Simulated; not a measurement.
A set of 12 reactions (ligand exchange), with CCSD(T)/CBS values in kJ/mol:

```csv
reaction,ΔE
`BSCO` + `CCN[SiH2]Cl` → `BN(CC)[SiH2]Cl` + `OCS`,-24.4
`[GeH3][SiH]1CS1` + `O=C[SeH]` → `O=C[Se][GeH3]` + `C1[SiH2]S1`,-43.8
`BO[SiH2]C` + `[NH2][ZnH]` → `C[SiH2][NH][ZnH]` + `BO`,21.7
`F[SiH](F)Cl` + `C=C[SiH2]S` → `C=C[SiH2]S[SiH](F)F` + HCl,31.7
`C=[N][AlH][SH]` + H₂S → `[SH][AlH][SH]` + `C=N`,-44.4
`CN[SiH](C)O` + `C=C[SiH](O)O` → `C=C[Si@@H](O)O[Si@@H](C)O` + CH₃NH₂,-65.7
`C[CH2][AlH][O][SiH3]` + `C#C[SeH]` → `C#C[Se][SiH3]` + `C[CH2][AlH][OH]`,44.7
`[SiH3][SiH2][SiH2][SiH3]` + `[OH][GeH]([F])[F]` → `[F][GeH]([F])[O][SiH3]` + `[SiH3][SiH2][SiH3]`,-88.4
`BN(C)BC` + `[NH2][GaH2]` → `B[NH][GaH2]` + `CBNC`,-29.4
`C[B](N)[GaH2]` + CH₃OH → `C[O][GaH2]` + `CBN`,-89.2
`F[SiH2]P` + `N=CF` → `F/C=N/P` + `F[SiH3]`,49.1
`OBS[SiH3]` + `OCO` → `OBOCO` + `[SiH3]S`,-58.9
```

Program: an electronic-structure code. Geometries: PBE0-D4/def2-TZVP. ΔE: electronic, gas phase. CCSD(T)/CBS adds triple-zeta CCSD(T) − MP2 to the extrapolated MP2 energy (def2 sets, frozen cores). This one scheme is used for every species. Functionals use def2-TZVPP. B3LYP here is the variant with VWN-RPA as its local correlation; programs differ in this. For Ga, Ge, Se outer-core shells are correlated without core-valence functions, which leaves a few kJ/mol of doubt a bond. Scalar relativity is left out up to krypton. Each species was taken in one conformer, which may not be the lowest.

Question: Give the mean, mean absolute and largest difference (level minus CCSD(T)/CBS, kJ/mol) for: PBE-D4, r2SCAN-D4, PBE0-D4, ωB97M-V, B2PLYP, PBE, PBE0, B3LYP, HF/def2-TZVPP, MP2/def2-TZVPP, CCSD/def2-TZVPP, HF/def2-QZVPP, HF/CBS(def2), CCSD/CBS(def2). (Best estimate.)

Answer: The calculation gave: 
```json
{"level": "PBE-D4", "mean": "4.5", "mean absolute": "9.5", "largest": "28.4"}
{"level": "r2SCAN-D4", "mean": "1.7", "mean absolute": "3.7", "largest": "10.0"}
{"level": "PBE0-D4", "mean": "2.9", "mean absolute": "6.6", "largest": "19.9"}
{"level": "ωB97M-V", "mean": "-0.6", "mean absolute": "1.8", "largest": "-4.1"}
{"level": "B2PLYP", "mean": "-0.6", "mean absolute": "5.2", "largest": "-10.5"}
{"level": "PBE", "mean": "5.1", "mean absolute": "8.9", "largest": "25.5"}
{"level": "PBE0", "mean": "3.5", "mean absolute": "6.3", "largest": "17.1"}
{"level": "B3LYP", "mean": "1.1", "mean absolute": "6.4", "largest": "11.3"}
{"level": "HF/def2-TZVPP", "mean": "-4.6", "mean absolute": "14.7", "largest": "-32.3"}
{"level": "MP2/def2-TZVPP", "mean": "-2.4", "mean absolute": "3.0", "largest": "-8.8"}
{"level": "CCSD/def2-TZVPP", "mean": "-1.1", "mean absolute": "3.7", "largest": "8.5"}
{"level": "HF/def2-QZVPP", "mean": "-4.8", "mean absolute": "15.8", "largest": "-35.3"}
{"level": "HF/CBS(def2)", "mean": "-4.8", "mean absolute": "15.9", "largest": "-35.7"}
{"level": "CCSD/CBS(def2)", "mean": "-0.2", "mean absolute": "2.0", "largest": "-4.6"}
```

The largest T1 diagnostic in the set is 0.016, for `[NH2][ZnH]` (customary mark 0.02).

CCSD(T)/CBS is a level of theory with its own doubt, and the functionals carry their triple-zeta basis error, so these figures describe this set and don't rank the functionals.

Wall times of runs on species here (2 to 18 atoms): PBE-D4/def2-TZVPP single point (48 runs), 0.2 to 5.5 s each on 2 to 4 threads, plus one NVIDIA H100 GPU for 3 of the runs; r2SCAN-D4/def2-TZVPP single point (48 runs), 0.45 to 8 s each on 2 to 4 threads, plus one NVIDIA H100 GPU for 3 of the runs; wB97M-V/def2-TZVPP single point (48 runs), 0.7 to 66 s each on 2 to 4 threads, plus one NVIDIA H100 GPU for 3 of the runs; MP2/def2-QZVPP single point (36 runs), 3.9 to 86 s each on 2 to 4 threads, plus one NVIDIA H100 GPU for 3 of the runs; PBE0-D4/def2-TZVP relaxation (48 runs), 0.6 s to 1.8 min each on 2 to 4 threads, plus one NVIDIA H100 GPU for 3 of the runs; PBE0-D4/def2-TZVP vibrational analysis (39 runs), 1.5 s to 5.3 min each on 2 to 4 threads. They ran on various AMD EPYC, Arm Neoverse and Intel Xeon processors (where recorded). Some hosts and some GPUs were shared, so the times are rough. The program was a development build.
